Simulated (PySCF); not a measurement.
A species of formula C6H11ClSi has this rotational fingerprint, computed with PBE0/pcSseg-1 in PySCF (dipole) on a GFN2-xTB geometry, gas phase:

* Rotational constants: A = 1617, B = 1314, C = 851.3 MHz
* Dipole components: |μa| = 0.01 D, |μb| = 1.56 D, |μc| = 0.13 D
* Inertial defect: -103.44 u·Å²
* κ: 0.21

Question: Which candidate fits, each taken in the one conformer that was computed?
A. `[CH2:1]=[C:2]([CH3:3])[Si@H:4]([Cl:5])/[CH:6]=[CH:7]\[CH3:8]` with C1–C2–Si4–Cl5 118°, C2–Si4–C6–C7 -68°
B. `[CH2:1]=[C:2]1[CH2:3][C@@H:4]([CH3:5])[CH2:6][Si@@H:7]1[Cl:8]` with C1–C2–C3–C4 -146°, C2–C3–C4–C5 -170°, C3–C4–C6–Si7 39°, C4–C6–Si7–Cl8 98°
C. `[CH2:1]=[C:2]=[C:3]([CH3:4])[Si@@H:5]([Cl:6])[CH2:7][CH3:8]` with C2–C3–Si5–Cl6 -119°, C3–Si5–C7–C8 66°
D. `[CH2:1]=[C:2]([CH3:3])[Si:4]1([Cl:5])[CH2:6][CH2:7][CH2:8]1` with C1–C2–Si4–Cl5 165°, C2–Si4–C6–C7 -107°, Si4–C6–C7–C8 -9°, C6–C7–C8–Si4 9°, C2–Si4–C8–C7 108°

Answer: D. It is C=C(C)[Si]1(Cl)CCC1, an asymmetric top, point group C1. The candidates at the same level (rigid rotor, commonest isotopes):

```tsv
SMILES	A (MHz)	B (MHz)	C (MHz)	μa (D)	μb (D)	μc (D)	Δ (u·Å²)	point group	rotor
C=C1C[C@@H](C)C[Si@@H]1Cl	2080	1031	780.6	1.78	0.35	0.51	-85.62	C1	asymmetric top
C=C(C)[Si@H](Cl)/C=C\C	1627	1073	728.8	2.19	1.39	0.22	-88.08	C1	asymmetric top
C=C=C(C)[Si@@H](Cl)CC	1488	1120	742.6	1.74	0.49	0.46	-110.28	C1	asymmetric top
C=C(C)[Si]1(Cl)CCC1	1617	1314	851.3	0.01	1.56	0.13	-103.44	C1	asymmetric top
```

`C=C1C[C@@H](C)C[Si@@H]1Cl` has A 29 % too high; `C=C=C(C)[Si@@H](Cl)CC` has B 15 % too low; `C=C(C)[Si@H](Cl)/C=C\C` has B 18 % too low. No structure here is proved a minimum.

Cost: 4 timed runs behind this (PBE0/pcSseg-1 NMR shielding; inputs of 19 atoms) needed 42 to 98 s of wall time each, on one thread of various AMD EPYC, Arm Neoverse and Intel Xeon processors. The hosts were shared, so the times are rough.
